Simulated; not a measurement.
Results of a calculation; reference values are marked as such.
Valence configurations of neutral roentgenium (all share [Rn]). Code: a radial shooting solver on a logarithmic mesh with Libxc functionals. Model: scalar-relativistic Kohn-Sham, r2SCAN, spin-unpolarised, spherical densities, finite nucleus; meta-GGA in the generalised Kohn-Sham scheme; Fermi nuclear charge, rms radius 6.05 fm (estimated from 0.836 A^(1/3) + 0.57 fm). Energies are relative to 5f14 6d10 7s1; eigenvalues in eV.

valence	E (eV)	e(5f)	e(6d)	e(7p)	e(7s)
5f14 6d10 7s1	0.000	-64.002	-6.548	-	-8.470
5f13.5 6d10 7s1.5	28.688	-67.950	-7.503	-	-8.891
5f13.5 6d9.5 7s2	28.047	-68.895	-8.075	-	-9.266
5f13 6d10 7s2	59.159	-72.002	-8.526	-	-9.335
5f13 6d10 7s1 7p1	68.287	-74.819	-11.125	-1.879	-11.311
5f14 6d9 7s1 7p1	7.158	-68.518	-10.100	-1.897	-11.075
5f13 6d9 7s2 7p1	68.327	-76.821	-12.302	-2.022	-12.047
5f14 6d9 7s2	-1.740	-65.798	-7.624	-	-9.193
5f13.5 6d10 7s0.5 7p1	37.399	-70.722	-10.059	-1.824	-10.836
5f14 6d9.5 7s1 7p0.5	3.316	-66.342	-8.427	-1.274	-9.877

A standard periodic table (an extrapolation for this element) lists [Rn] 5f14 6d10 7s1 as the ground configuration; this level of theory puts 5f14 6d9 7s2 lower, by 1.740 eV. The energies are those of spherical spin-averaged densities, not of single terms.

Time and hardware: 10 timed runs behind this took 0.26 to 0.29 s of wall time each (median 0.27 s), on one thread (processor not recorded).
